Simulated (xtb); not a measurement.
xtb input (GFN1-xTB):

```bash
xtb mol.xyz --gfn 1 --opt tight --chrg 0 --uhf 0
```
mol.xyz:
```
5

F     -1.80859123     0.87204318    -0.12027153
C     -1.19277641    -0.32990127     0.05142083
Br     0.75235255    -0.11834119     0.01472242
H     -1.44634856    -0.73385834     1.02686496
H     -1.45201134    -0.99318101    -0.76823070
```

Output:

```
           -------------------------------------------------
          |                Calculation Setup                |
           -------------------------------------------------

           -------------------------------------------------
          |                 G F N 1 - x T B                 |
           -------------------------------------------------

        Reference                      10.1021/acs.jctc.7b00118
      * Hamiltonian:
        H0-scaling (s, p, d)           1.850000    2.250000    2.000000
        zeta-weighting                 0.000000
      * Dispersion:
        s8                             2.400000
        a1                             0.630000
        a2                             5.000000
        s9                             0.000000
      * Repulsion:
        kExp                           1.500000
        rExp                           1.000000
      * Coulomb:
        alpha                          2.000000
        third order                    atomic
        anisotropic                    false
      * Halogen bond correction:
        rad-scale                      1.300000
        damping                        0.440000

          ...................................................
          :                      SETUP                      :
          :.................................................:
          :  # basis functions                  22          :
          :  # atomic orbitals                  21          :
          :  # shells                           11          :
          :  # electrons                        20          :
          :  # halogen bonds                     0          :
          :  max. iterations                   250          :
          :  Hamiltonian                  GFN1-xTB          :
          :  restarted?                      false          :
          :  GBSA solvation                  false          :
          :  PC potential                    false          :
          :  electronic temp.          300.0000000     K    :
          :  accuracy                    1.0000000          :
          :  -> integral cutoff          0.2500000E+02      :
          :  -> integral neglect         0.1000000E-07      :
          :  -> SCF convergence          0.1000000E-05 Eh   :
          :  -> wf. convergence          0.2000000E-04 e    :
          :  Broyden damping             0.4000000          :
          :  net charge                          0          :
          :  unpaired electrons                  0          :
          ...................................................

 iter      E             dE          RMSdq      gap      omega  full diag
   1    -12.2225426 -0.122225E+02  0.566E+00    5.40       0.0  T
   2    -12.2499420 -0.273994E-01  0.362E+00    4.85       1.0  T
   3    -12.2502453 -0.303263E-03  0.145E+00    5.18       1.0  T
   4    -12.2528734 -0.262813E-02  0.340E-01    4.98       1.0  T
   5    -12.2532329 -0.359462E-03  0.515E-02    5.04       1.0  T
   6    -12.2532449 -0.120290E-04  0.260E-02    5.02       1.7  T
   7    -12.2532482 -0.327824E-05  0.646E-04    5.03      69.2  T
[...]
         :: total energy             -12.205969168712 Eh    ::
         :: gradient norm              0.000046829938 Eh/a0 ::
         :: HOMO-LUMO gap              5.093619331932 eV    ::
         ::.................................................::
         :: SCC energy               -12.254435893154 Eh    ::
         :: -> electrostatic           0.021263188493 Eh    ::
         :: repulsion energy           0.049423881127 Eh    ::
         :: dispersion energy         -0.000957156684 Eh    ::
         :: halogen bond corr.         0.000000000000 Eh    ::
         :: add. restraining           0.000000000000 Eh    ::
         :: total charge               0.000000000000 e     ::
         :::::::::::::::::::::::::::::::::::::::::::::::::::::

           -------------------------------------------------
          |                Property Printout                |
           -------------------------------------------------

    * Orbital Energies and Occupations

         #    Occupation            Energy/Eh            Energy/eV
      -------------------------------------------------------------
         1        2.0000           -0.8666497             -23.5827
         2        2.0000           -0.7283854             -19.8204
         3        2.0000           -0.6632065             -18.0468
         4        2.0000           -0.6044915             -16.4491
         5        2.0000           -0.5951748             -16.1955
         6        2.0000           -0.5774143             -15.7122
         7        2.0000           -0.5133577             -13.9692
         8        2.0000           -0.4960863             -13.4992
         9        2.0000           -0.4525436             -12.3143
        10        2.0000           -0.4458653             -12.1326 (HOMO)
        11                         -0.2586782              -7.0390 (LUMO)
        12                         -0.1340458              -3.6476
        13                         -0.1172528              -3.1906
        14                         -0.1139030              -3.0995
        15                         -0.1071553              -2.9158
        16                         -0.1013881              -2.7589
        17                         -0.0713263              -1.9409
        18                          0.0545857               1.4854
        19                          0.1824601               4.9650
        20                          0.2767803               7.5316
        21                          0.3298014               8.9744
      -------------------------------------------------------------
                  HL-Gap            0.1871871 Eh            5.0936 eV
             Fermi-level           -0.3522717 Eh           -9.5858 eV

  Mulliken/CM5 charges         n(s)   n(p)   n(d)
     1F    -0.25983 -0.29133   1.816  5.444  0.000
     2C     0.26327  0.17389   1.046  2.691  0.000
     3Br   -0.07437 -0.06452   1.952  5.136 -0.014
     4H     0.03546  0.09098   0.965  0.000  0.000
     5H     0.03546  0.09098   0.965  0.000  0.000

Wiberg/Mayer (AO) data.
largest (>0.10) Wiberg bond orders for each atom

 ---------------------------------------------------------------------------
     #   Z sym  total        # sym  WBO       # sym  WBO       # sym  WBO
 ---------------------------------------------------------------------------
Note: The following floating-point exceptions are signalling: IEEE_DENORMAL
normal termination of xtb
     1   9 F    1.048 --     2 C    0.949
     2   6 C    3.867 --     5 H    0.984     4 H    0.984     3 Br   0.951
                             1 F    0.949
     3  35 Br   1.018 --     2 C    0.951
     4   1 H    1.024 --     2 C    0.984
     5   1 H    1.024 --     2 C    0.984
 ---------------------------------------------------------------------------

Topologies differ in total number of bonds
Writing topology from bond orders to xtbtopo.mol

 dipole moment from electron density (au)
     X       Y       Z
  -0.3105  -0.7655   0.1116  total (Debye):    2.119

           -------------------------------------------------
          |                Geometry Summary                 |
           -------------------------------------------------

      molecular mass/u    :      112.9285483
   center of mass at/Å    :        0.0832222       0.0255101      -0.0039478
  moments of inertia/u·Å² :        0.1260156E+02   0.1345229E+03   0.1438453E+03
rotational constants/cm⁻¹ :        0.1337742E+01   0.1253142E+00   0.1171928E+00

 * 4 selected distances

     #   Z          #   Z                                           value/Å
     1   9 F        2   6 C                                       1.3449887
     2   6 C        3  35 Br                                      1.9462172 (max)
     2   6 C        4   1 H                                       1.0904468 (min)
     2   6 C        5   1 H                                       1.0904468

 * 3 distinct bonds (by element types)

   Z      Z             #   av. dist./Å        max./Å        min./Å
   1 H    6 C           2     1.0904468     1.0904468     1.0904468
   6 C    9 F           1     1.3449887     1.3449887     1.3449887
   6 C   35 Br          1     1.9462172     1.9462172     1.9462172

optimized geometry written to: xtbopt.xyz

           -------------------------------------------------
          | TOTAL ENERGY              -12.205969168712 Eh   |
          | GRADIENT NORM               0.000046829938 Eh/α |
          | HOMO-LUMO GAP               5.093619331932 eV   |
           -------------------------------------------------

------------------------------------------------------------------------
------------------------------------------------------------------------
 total:
 SCF:
 ANC optimizer:
```
